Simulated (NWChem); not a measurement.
|  | SMILES | formula | geometry optimised at |
|---|---|---|---|
| A | [SnH3][I] | SnH3I | PBE0/def2-SVP |
| B | [SnH3][Br] | SnH3Br | PBE0/def2-SVP |
| C | OB(O)O | H3BO3 | PBE0/def2-SVP |
| D | [OH][Al]([OH])[OH] | AlH3O3 | PBE0/def2-SVP |

Problem. Rank by vertical ionisation energy (ΔSCF), lowest first, as NWChem gives it at CAM-B3LYP/def2-SVP; def2 core potentials past Kr. Flexible species stand in one conformer each, which need not be the lowest.

Solution. A (9.70 eV), B (10.46 eV), D (11.41 eV), C (11.77 eV)
